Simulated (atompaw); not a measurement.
## Pseudopotential generation for Ni (Z = 28): PAW (atompaw), PBE, scalar-relativistic.

atompaw 4.2.0.5 input, output lines left out:

```
Ni 28
GGA-PBE scalarrelativistic loggrid 1500 logderivrange -7 5 301
4 4 3 0 0 0
4 1 0
3 2 8
0 0 0
c
c
c
v
c
v
v
v
2
2.10 1.60 1.70 2.05
y
0.55
n
n
y
0.2
n
custom polynom2 7 10 vanderbiltortho sinc
3 1 troulliermartins
2.10
2.10
1.35
1.45
1.05
1.05
```

Question: Does the generator finish with these settings?

Answer: Yes, a potential is produced.

Question: What does a ghost test show?

Answer: Ghost state, extra bound levels that the all-electron valence spectrum of the same l lacks: s at -305.7 eV (other channels not judged). A true bound ghost makes a file unfit for plane-wave use.

Question: Is the overlap operator S = 1 + Σ q|β⟩⟨β| positive definite (Bessel basis up to 400 Ry)?

Answer: Yes: its lowest eigenvalue is 0.07 (s channel).

The atompaw run behind this took 12 s of wall time on one thread (processor not recorded).
